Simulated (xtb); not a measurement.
The xtb input:
```
$ xtb mol.xyz --gfn 1 --chrg 2 --uhf 0 --json

# file mol.xyz
2

Ge    -0.00000000    -0.00000000    -0.31515709
O      0.00000000     0.00000000     1.26062837
```

Question: Estimate the partial charges in atom order that GFN1-xTB in xtb 6.7.1 returns for this input.

Answer: Ge1 1.58, O2 0.42

Question: Give the HOMO-LUMO gap at the level GFN1-xTB.

Answer: 1.65 eV

Question: What total energy does GFN1-xTB give?

Answer: -4.7252 Eh
